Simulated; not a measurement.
Spin states of Al(Me)F2, started from a rough parent molecule geometry. Each multiplicity (1, 3) was relaxed separately from this start (or a copy with other small noise):

```xyz
7

Al     0.8276     0.6342     0.0288
C     -0.7162    -0.5963    -0.0350
H     -0.5201    -1.4366    -0.6789
H     -1.6568    -0.0543    -0.4380
H     -0.9862    -0.9490     0.9881
F      0.7460     2.1942    -0.4828
F      2.3057     0.2079     0.6179
```

Charge 0. Energies are electronic, without zero-point terms. Runs at multiplicity 5 are not shown (unconverged, doubtful or too high), so this orders the listed states alone. The multiplicity alone is fixed; the spatial state is the one that the search reached.

Results with PBE/def2-TZVP (unrestricted):

```tsv
state	ΔE (kcal/mol)	<S²>	point group	bonding	Hessian
singlet	0.0	0.00	Cs	same bonds, trigonal planar	very flat minimum (lowest mode 19 cm⁻¹; its symmetry is not resolved)
triplet	80.3	2.00	Cs	complex of CH3 + AlF2 (closest contact H···F 2.8 Å), [CH3].[F][Al][F]	minimum of the loosely bound pieces
```

- singlet: distances Al1–C2 1.938 Å, Al1–F6 1.663 Å, Al1–F7 1.663 Å; angles at Al1 116, 121, 122°.
- triplet: distances Al1–F6 1.678 Å, Al1–F7 1.678 Å; angles at Al1 119°.

triplet: Which piece holds the spin is not read from the run.
triplet: Distances between the pieces and their soft modes are only loosely converged.
